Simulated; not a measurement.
The gradient vanishes at this geometry of LaCl3.

```xyz
4

La     0.0784     0.0521     0.0097
Cl    -2.1789    -1.4575    -0.2917
Cl    -0.0553     2.5570    -0.8661
Cl     2.1558    -1.1516     1.1481
```
Charge 0, spin multiplicity 3.

Q: A frequency calculation with PBE0/def2-TZVP with def2 ECPs, unrestricted follows. What does it show?

A: Minimum. Vibrational wavenumbers (cm⁻¹): 46, 46, 51, 152, 184, 235. Another start of this set ends 12.6 kcal/mol lower at this level (same bonds; that end against this one: Cl–La 2.61/2.79/2.80 against 2.66/2.73 Å; sorted bond angles differing by up to 60°, perhaps another electronic state; Cs). At this point <S²> = 2.01. Spin–orbit coupling is left out, which matters for heavy atoms. The multiplicity was held at 3; other spin states were not compared, and one may lie lower.
